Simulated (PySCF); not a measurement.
A survey of 19F NMR shifts

PySCF 2.14 calculation with shieldings: GIAO PBE0/pcSseg-1 and GFN2-xTB structure; single conformer, non-relativistic, averaged over atoms made equivalent by symmetry, fast rotation or ring inversion, isolated molecule.

Shieldings were converted by a linear fit to measured shifts: 19F (scatter 6.0 ppm rms, 7.0 ppm with the 5 outliers that the fit left out vs CFCl3, solution or neat liquid, with a term for F on sp3 carbon). Occasional misses reach two or three times the rms, and more in compound classes unlike the fitted ones.

(1) Give the 19F shifts of `N#C/C(F)=C(/F)[SiH3]`, `CS[Si@H](S)C(C)(F)F`, `N#C/C(F)=C(\F)[SiH3]`.

(2) Order these by 19F shift, lowest first.
A. C/C(F)=P/CP(C)C
B. C=CC[C@@H](F)S(=O)(=O)Cl
C. C=C/C(=C/C(=O)F)OC
D. FC(F)(F)/P=P/C[SiH3]
E. C[C@@H]1C(=O)CC(=O)[C@H]1F

## Answers

(1) 
```tsv
compound	environment	δ (ppm)
[N:1]#[C:2]/[C:3]([F:4])=[C:5](/[F:6])[SiH3:7]	F6: vinylic fluorine	-106.7
[N:1]#[C:2]/[C:3]([F:4])=[C:5](/[F:6])[SiH3:7]	F4: vinylic fluorine	-130.1
[CH3:1][S:2][Si@H:3]([SH:4])[C:5]([CH3:6])([F:7])[F:8]	F7: fluorine of a CF2 group	-95.3
[CH3:1][S:2][Si@H:3]([SH:4])[C:5]([CH3:6])([F:7])[F:8]	F8: fluorine of a CF2 group	-101.7
[N:1]#[C:2]/[C:3]([F:4])=[C:5](\[F:6])[SiH3:7]	F6: vinylic fluorine	-127.6
[N:1]#[C:2]/[C:3]([F:4])=[C:5](\[F:6])[SiH3:7]	F4: vinylic fluorine	-162.0
```

(2) E (-174.1 ppm, fluorine on an sp3 carbon), B (-164.9 ppm, fluorine on an sp3 carbon), D (-42.6 ppm, fluorine of a CF3 group), A (-0.6 ppm, fluorine bonded to C), C (34.0 ppm, fluorine bonded to C).

Run times: 8 timed runs behind this (PBE0/pcSseg-1 NMR shielding; inputs of 10 to 19 atoms) took 19 s to 1.9 min of wall time each (median 31 s), on one thread of various Arm Neoverse and Intel Xeon processors (where recorded). Some hosts were shared with other jobs, which can slow a run.
